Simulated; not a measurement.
**Ligand exchange: Se(CF3)(CH3) + C3H8BF → SeH(CF3) + C4H10BF**

Species: Se(CF3)(CH3), singlet; C3H8BF `CCB(C)F`, singlet; SeH(CF3), singlet; C4H10BF `CCB(F)CC`, singlet. The partners trade CH3 for H: Se–CH3 and C–H bonds give way to Se–H and C–CH3.

Shapes, held fixed at every level: PBE0-D4/def2-TZVP. Flexible molecules stand in one conformer, not always the lowest. Programs: an electronic-structure code. The zero-point and thermal change to 298 K, harmonic and unscaled (PBE0-D4/def2-TZVP), is -3.4 kJ/mol.

```csv
level,kind,ΔH(298 K) (kJ/mol),less CCSD(T)/def2-TZVPP,core time (sum over the molecules)
B3LYP-D4/def2-TZVPP,global hybrid,+16.1,+1.3,62 s
BHLYP-D4/def2-TZVPP,global hybrid,+14.6,-0.2,42 s
PBE0-D4/def2-TZVPP,global hybrid,+14.0,-0.8,43 s
B2PLYP/def2-TZVPP,double hybrid,+16.5,+1.7,81 s
CCSD(T)/def2-SVP,coupled cluster or CI,-1.7,-16.5,2 min
CCSD/def2-TZVPP,coupled cluster or CI,+13.5,-1.3,–
CCSD(T)/def2-TZVPP,coupled cluster or CI,+14.8,0.0,49 min
```

The highest level, CCSD(T)/def2-TZVPP, gives ΔH(298 K) = +14.8 kJ/mol; the levels span -1.7 to +16.5. They disagree on the sign: 6 of 7 are positive. The column of differences is taken from that level and isn't an error. No measured value is set beside it here. Relativity is left out for Se. Outer-core shells of Se are correlated, in sets that cover them unevenly. Core time is wall time times threads, on shared x86 and Arm servers, and rough.

Run times: 28 timed runs behind this (inputs of 6 to 16 atoms) took 2.1 s to 5.6 min of wall time each (median 4.4 s), on 4 threads of various Arm Neoverse and Intel Xeon processors. For example: BHLYP-D4/def2-TZVPP single point (4 runs), 2.2 to 4.2 s each; CCSD(T)/def2-TZVPP single point (4 runs), 71 s to 5.6 min each. Each time covers all that its run computed. The hosts were shared with other jobs. The program was a development build.
